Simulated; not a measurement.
`CC[N]([AlH2])CC`. The species carries charge 0 and has multiplicity 1. Geometry: relaxed with PBE0-D4/def2-TZVP. It is one conformer, not always the lowest.

```xyz
18

C     0.225   -2.294    0.469
C     0.056   -0.831    0.813
N    -0.300    0.002   -0.317
Al   -0.420   -0.449   -2.034
C    -0.599    1.372    0.069
C     0.607    2.180    0.525
H     0.467   -2.863    1.369
H     1.032   -2.448   -0.252
H    -0.689   -2.713    0.040
H     0.984   -0.472    1.279
H    -0.723   -0.731    1.585
H    -0.079   -1.902   -2.557
H    -0.888    0.723   -2.994
H    -1.355    1.367    0.869
H    -1.058    1.881   -0.785
H     0.309    3.203    0.767
H     1.072    1.755    1.417
H     1.362    2.222   -0.264
```

Question: What is the dipole moment at PBE/def2-TZVPP? (An estimate is asked.)

Answer: The calculation gave: 1.48 D, with components (0.17, 0.17, 1.46) D in this frame, pointing from negative to positive charge.

Question: And with r2SCAN, B3LYP, ωB97M-V? (An estimate is asked.)

Answer: The calculation gave: r2SCAN 1.45 D, B3LYP 1.33 D, ωB97M-V 1.27 D.

Question: Give the Mulliken charges with PBE, B3LYP, r2SCAN in def2-TZVPP. (An estimate is asked.)

Answer: Computed: 
| atom | PBE | B3LYP | r2SCAN |
| --- | --- | --- | --- |
| C1 | -0.26 | -0.27 | -0.16 |
| C2 | -0.04 | -0.01 | 0.06 |
| N3 | -0.13 | -0.20 | -0.24 |
| Al4 | 0.21 | 0.31 | 0.35 |
| C5 | -0.02 | -0.02 | 0.06 |
| C6 | -0.25 | -0.24 | -0.15 |
| H7 | 0.08 | 0.08 | 0.04 |
| H8 | 0.09 | 0.09 | 0.06 |
| H9 | 0.09 | 0.08 | 0.05 |
| H10 | 0.06 | 0.06 | 0.03 |
| H11 | 0.06 | 0.06 | 0.02 |
| H12 | -0.12 | -0.14 | -0.15 |
| H13 | -0.13 | -0.15 | -0.16 |
| H14 | 0.05 | 0.05 | 0.02 |
| H15 | 0.07 | 0.08 | 0.04 |
| H16 | 0.07 | 0.08 | 0.04 |
| H17 | 0.08 | 0.07 | 0.05 |
| H18 | 0.08 | 0.07 | 0.04 |

B3LYP here is the variant with VWN-RPA as its local correlation; programs differ in this.

Wall-clock times of runs on this molecule (18 atoms): PBE0-D4/def2-TZVPP single point, 7.5 s; B97M-V/def2-TZVPP single point, 21 s; wB97M-V/def2-TZVPP single point, 27 s; PBE0-D4/def2-TZVP relaxation, 3.1 min. They ran on 4 threads of Arm Neoverse V2. The hosts were shared, and the program was a development build.
